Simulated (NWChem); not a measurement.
|  | SMILES | formula | geometry optimised at |
|---|---|---|---|
| A | [SiH3][BiH2] | SiBiH5 | PBE0/def2-SVP |
| B | [OH][Au]<-[OH2] | AuH3O2 | PBE-D3(BJ)/def2-SVP |
| C | Cl[SiH](I)I | SiHI2Cl | PBE-D3(BJ)/def2-SVP |
| D | [NH2][Mg][S]C | CH5MgNS | B3LYP/6-31G* (spherical d) |

### Question
Rank by dipole moment, lowest first, as NWChem gives it at TPSS/def2-SVP; def2 core potentials past Kr. Flexible species stand in one conformer each, which need not be the lowest.

### Answer
C (0.72 D), A (1.02 D), D (1.94 D), B (5.59 D)
